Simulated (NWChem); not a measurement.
Molecule: AlH$_{4}$SF; SMILES of its parts S.[F][AlH2]

```xyz
7

Al    -0.6840    -0.9682     0.0163
H     -1.5447    -0.9272     1.3525
H     -1.3209    -0.9096    -1.4392
F      0.8369    -1.6619     0.1338
S      0.0885     1.5164     0.0959
H      0.9271     1.4315     1.1498
H      1.0863     1.4469    -0.8099
```
Atoms are numbered in this order, from 1.

Results from NWChem. Pople sets run with spherical d functions. The geometry was optimised at B3LYP/6-31G* (spherical d). Core excitations by TDA in a window of 1s orbitals, non-relativistic and unshifted: absolute energies depend strongly on the exact-exchange share.

For level F K edge, PBE/6-311G**:

| Property | Result |
|---|---|
| first 1s excitation (eV) | 656.3 |
| dipole oscillator strength of the first | 0.0001 |
| first state with f > 0.002 (eV) | 657.8 |
| dipole oscillator strength of that state | 0.0037 |

Estimate the same quantities for level S K edge, BHandHLYP/6-311G**.

The first 1s excitation (eV) is 2446.3 and the dipole oscillator strength of the first comes out as 0.0065. The first state with f > 0.002 (eV) comes out as 2446.3. The dipole oscillator strength of that state comes out as 0.0065.
